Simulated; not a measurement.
An input meant for (Br2Ga-mu-SH)2 (Ga2H2S2Br4) (charge 0, singlet).

```yaml
crystal:
  periodic: [false, false, false]
  atoms:
    - {symbol: Ga, position_ang: [0.851580, 1.369004, -0.246803]}
    - {symbol: Br, position_ang: [-0.052136, 3.340541, -0.955341]}
    - {symbol: Br, position_ang: [3.086458, 1.093806, 0.201654]}
    - {symbol: S, position_ang: [-0.411833, 0.587490, 1.628277]}
    - {symbol: Ga, position_ang: [-1.270259, -1.020057, 0.078535]}
    - {symbol: Br, position_ang: [-3.417618, -0.448814, -0.439341]}
    - {symbol: Br, position_ang: [-0.655678, -3.119632, 0.775403]}
    - {symbol: S, position_ang: [0.145704, -0.365695, -1.735240]}
    - {symbol: H, position_ang: [0.575082, -0.227961, 2.076743]}
    - {symbol: H, position_ang: [1.148699, -1.208682, -1.383877]}
basis:
  gaussian: {orbitals: def2-SVP}
magnetization: {spin_polarized: true, initial_magnetization: 8}
hamiltonian: {xc: {name: SPW92}}
output: {forces: true}
```

```sh
$ dft run in.yaml --threads 2 --pin off --events-out ev --progress --plain --max-ram 32768MiB --backend cpu
```

Shortened log:

```
Functional definition: SPW92
2616 factors; their error is unknown
mean field evaluation 1: about -405948.4504 eV, gradient 3.4e1 eV
mean field evaluation 2: about -405917.2871 eV, gradient 6.9e1 eV
mean field evaluation 4: about -405927.9444 eV, gradient 4.9e1 eV
mean field evaluation 8: about -405952.4415 eV, gradient 2.8e-1 eV
mean field evaluation 16: about -405952.4437 eV, gradient 3.4e-4 eV
mean field evaluation 32: about -405951.8081 eV, gradient 4.7e0 eV
mean field evaluation 64: about -405952.2913 eV, gradient 1.6e0 eV
mean field evaluation 96: about -405952.3421 eV, gradient 5.0e-2 eV
mean field evaluation 128: about -405952.4372 eV, gradient 1.3e-1 eV
mean field -405952.44372062 eV, -14918.4771422836 hartree, gradient 2.0e-6 eV, S^2 20.001993; 10 other end points of the search recorded, 0 dependent functions left out
reference -405952.44376693 eV, -14918.4771439853 hartree; 122, 114 occupied and 116, 124 virtual orbitals, 2616 factors
Total energy: -405952.44376693 eV, -14918.4771439853 hartree
Atom 0 at     0.851580     1.369004    -0.246803 Å, force     0.099156     0.664852    -0.171957 eV/Å
Atom 1 at    -0.052136     3.340541    -0.955341 Å, force    -1.090472     2.521080    -0.895231 eV/Å
Atom 2 at     3.086458     1.093806     0.201654 Å, force     2.661704    -0.479775     0.577201 eV/Å
Atom 3 at    -0.411833     0.587490     1.628277 Å, force    -1.832841     1.644186     0.119786 eV/Å
Atom 4 at    -1.270259    -1.020057     0.078535 Å, force    -0.663807    -0.194269    -0.054890 eV/Å
Atom 5 at    -3.417618    -0.448814    -0.439341 Å, force    -2.736234     0.668085    -0.642970 eV/Å
Atom 6 at    -0.655678    -3.119632     0.775403 Å, force     0.887116    -2.477824     0.849237 eV/Å
Atom 7 at     0.145704    -0.365695    -1.735240 Å, force    -1.566644     1.189037    -1.486244 eV/Å
Atom 8 at     0.575082    -0.227961     2.076743 Å, force     2.054503    -1.653913     1.254007 eV/Å
Atom 9 at     1.148699    -1.208682    -1.383877 Å, force     2.187518    -1.881459     0.451060 eV/Å
Dipole moment:     0.046810    -0.039020     0.018800 e Å
```

In this input the spin is set far too high (8 unpaired electrons typed, 0 in the singlet as meant). Self-consistency was reached. The result belongs to that input, not to the species as meant.

Run time: the run behind this (10 atoms in its input) took 80 s (wall time) on 2 threads of AMD EPYC 7R13. The host was shared with other jobs. The program was a development build.
